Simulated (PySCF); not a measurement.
Geometries of 4 isomers of C2H9GeN, from PySCF 2.14.0, PBE0-D3(BJ)/def2-SVP geometry optimisation, gas phase. One conformer each, no zero-point energy, no frequencies.

Task: Which isomer lies lowest at this level?
A.
```xyz
13
angstrom
Ge     0.575    0.599    0.271
H      0.783    0.519    1.798
H      1.976    0.585   -0.402
C     -0.391    2.206   -0.252
H      0.157    3.102    0.074
H     -1.390    2.215    0.206
H     -0.503    2.253   -1.346
N     -0.466   -0.847   -0.178
C     -0.043   -2.187    0.153
H     -0.864   -0.787   -1.111
H      0.792   -2.585   -0.460
H      0.287   -2.226    1.205
H     -0.883   -2.898    0.064
```
B.
```xyz
13
angstrom
C     -1.924   -0.257   -0.681
C     -0.623   -0.603    0.033
Ge     0.870    0.556   -0.465
N      2.364   -0.004    0.455
H     -2.247    0.774   -0.463
H     -2.746   -0.926   -0.378
H     -1.823   -0.341   -1.775
H     -0.748   -0.535    1.127
H     -0.314   -1.640   -0.178
H      1.211    0.416   -1.964
H      0.472    2.035   -0.197
H      2.303    0.120    1.463
H      3.230    0.427    0.142
```
C.
```xyz
13
angstrom
C     -0.336    1.438    0.216
N     -0.061    0.036    0.391
C     -1.227   -0.802    0.297
Ge     1.548   -0.628   -0.195
H     -0.759    1.692   -0.780
H     -1.066    1.785    0.972
H      0.579    2.036    0.351
H     -1.729   -0.763   -0.694
H     -0.968   -1.854    0.498
H     -1.979   -0.503    1.051
H      1.720   -2.019    0.441
H      1.636   -0.771   -1.739
H      2.634    0.353    0.277
```
D.
```xyz
13
angstrom
Ge     0.419    1.682    1.164
H      0.347    1.676    2.701
H      1.890    1.629    0.691
H     -0.204    2.989    0.617
N     -0.485    0.207    0.601
C     -0.517   -0.297   -0.748
C      0.155   -1.652   -0.912
H     -0.982   -0.347    1.286
H     -1.558   -0.358   -1.125
H     -0.019    0.436   -1.407
H      1.207   -1.607   -0.587
H      0.128   -1.992   -1.960
H     -0.349   -2.417   -0.300
```

Result: B. That is `C[CH2][GeH2][NH2]`, 5.6 kcal/mol below the next.

| SMILES | atoms numbered as above | E (Eh) | relative (kcal/mol) | relative (kJ/mol) | dipole (D) |
| --- | --- | --- | --- | --- | --- |
| C[CH2][GeH2][NH2] | [CH3:1][CH2:2][GeH2:3][NH2:4] | -2212.61006 | 0.0 | 0.0 | 0.89 |
| [H][Ge]([H])([CH3])[NH]C | – | -2212.60115 | 5.6 | 23.4 | 0.90 |
| [H][Ge]([H])([H])[NH]CC | – | -2212.59311 | 10.6 | 44.5 | 0.75 |
| C[N](C)[GeH3] | [CH3:1][N:2]([CH3:3])[GeH3:4] | -2212.58323 | 16.8 | 70.4 | 0.46 |

As drawn, the lowest has an N–H bond, which the highest lacks.

Time and hardware: 4 timed runs behind this (PBE0-D3(BJ)/def2-SVP geometry optimisation; inputs of 13 atoms) took 24 s to 1.8 min of wall time each, on one thread of various AMD EPYC and Arm Neoverse processors. The hosts were shared with other jobs, which can slow a run.
